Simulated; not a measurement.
A nudged elastic band was laid between two geometries of CH6BClO2 (11 atoms, charge 0, multiplicity 1).

Method: RKS PBE-D4/def2-SVP.

```json
{
 "movable images": "5",
 "climbing image": "yes",
 "spring": "5.0 eV/Å²",
 "optimiser": "quadratic models (default)",
 "start path": "through a guess of the saddle point",
 "force threshold": "0.05 eV/Å",
 "iteration limit": "60",
 "end points": "relaxed"
}
```

First end point:

```xyz
11
Properties=species:S:1:pos:R:3
B -0.032 -0.208 0.291
H -0.911 -0.857 0.840
Cl 1.609 -1.068 0.205
O -0.310 0.589 -0.812
H -1.270 0.688 -0.925
O 0.325 0.939 1.629
C 1.172 2.049 1.253
H 2.164 1.684 0.914
H 0.665 2.542 0.405
H 1.269 2.743 2.110
H 0.825 0.357 2.241
```

Last end point:

```xyz
11
Properties=species:S:1:pos:R:3
B 0.302 0.473 -0.403
H -0.857 -0.139 3.303
Cl 1.865 -0.058 -1.132
O -0.876 0.001 -0.899
H -0.732 -0.614 -1.639
O 0.255 1.335 0.640
C 1.364 1.939 1.280
H 2.329 1.603 0.846
H 1.285 3.041 1.182
H 1.342 1.682 2.359
H -0.769 0.195 2.615
```

**Question.** Which bonds break or form, and what moves?

**Answer.** Bonds broken: B1–H2, O6–H11. Bonds formed: H2–H11. CH6BClO2 becomes CH4BClO2 + H2.

**Question.** What energy profile does the band end with?

**Answer.** It converged. The highest image is number 2 of 0 to 6, 0.36 eV above the first end and 1.24 eV above the last; the last end lies 0.88 eV below the first. A vibrational analysis at the climbing image gives one clearly imaginary mode, 476i cm⁻¹: a first-order saddle point. The orbitals stay closed-shell, which can raise the energy where a bond breaks towards radicals; this wasn't checked here.

```
image  path coordinate (Å)  energy (eV)  B1–H2 (Å)  O6–H11 (Å)  H2–H11 (Å)
    0                 0.00         0.00       1.22        0.98        2.54
    1                 0.93         0.04       1.23        0.98        2.35
    2                 1.86         0.36       1.23        0.98        2.16
    3                 3.62         0.06       1.22        0.98        2.30
    4                 5.38        -0.52       2.29        2.04        0.79
    5                 7.15        -0.86       3.33        2.72        0.77
    6                 8.91        -0.88       3.93        2.50        0.77
```

**Question.** What is the geometry of the highest image?

**Answer.** 
```xyz
11
Properties=species:S:1:pos:R:3
B 0.026 -0.324 0.260
H -0.474 -1.097 1.075
Cl 1.807 -0.737 -0.076
O -0.725 0.078 -0.843
H -0.942 1.023 -0.850
O 0.110 1.083 1.326
C 1.218 2.013 1.286
H 2.181 1.483 1.410
H 1.198 2.487 0.288
H 1.065 2.784 2.066
H 0.045 0.667 2.209
```

**Question.** What are the harmonic wavenumbers there?

**Answer.** 476i, 49, 136, 198, 280, 312, 356, 432, 599, 694, 872, 939, 1032, 1075, 1085, 1126, 1212, 1288, 1397, 1405, 1430, 2447, 2988, 3096, 3117, 3673, 3807 cm⁻¹.

The band took 45 iterations and of the order of 11 core-minutes.

Run time: 5.4 min on 2 threads of AMD EPYC 7R32 (Zen 2), with other jobs on the host, peak memory 0.16 GiB.
